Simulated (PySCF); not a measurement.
C₆ coefficients of unlike pairs at UHF

Calculated with PySCF 2.14 from the dipole response of each species, C₆(A,B) = (3/π) ∫ α_A(iu) α_B(iu) du, in atomic units, from isotropic polarisabilities. For ions this is the dispersion term alone; charge-induced terms of lower order in 1/R come first.

```json
{"species": "S(3+)", "configuration": "[Ne] 3s2 3p1 (2P)", "basis": "aug-cc-pV(T+d)Z (6s5p4d2f)", "relativity": "none", "α (bohr³)": "5.580", "C₆ (like pair)": "15.09"}
{"species": "Ne+", "configuration": "[He] 2s2 2p5 (2P)", "basis": "aug-cc-pCVTZ-DK (7s6p4d2f)", "relativity": "spin-free X2C", "α (bohr³)": "1.239", "C₆ (like pair)": "2.156"}
{"species": "Rn+", "configuration": "[Xe] 4f14 5d10 6s2 6p5 (2P)", "basis": "aug-cc-pVQZ-DK3 (10s9p7d4f2g)", "relativity": "spin-free X2C", "α (bohr³)": "21.57", "C₆ (like pair)": "216.6"}
{"species": "Ne(2+)", "configuration": "[He] 2s2 2p4 (3P)", "basis": "aug-cc-pVTZ with one added diffuse shell each of s, p, d, f type (6s5p4d3f)", "relativity": "none", "α (bohr³)": "0.8326", "C₆ (like pair)": "1.040"}
```

Q: Estimate C₆ for Ne(2+) with Rn+.

A: The integral gives 13.10. The combination rule 2 C_A C_B / (C_A α_B/α_A + C_B α_A/α_B) gives 12.76 and the geometric mean 15.01.

No spin-orbit coupling is included.

The other pairs:

```csv
pair,C₆
"Ne+, S(3+)",5.043
"Rn+, Ne+",19.24
"Ne(2+), Ne+",1.495
"Rn+, S(3+)",57.14
"Ne(2+), S(3+)",3.427
```
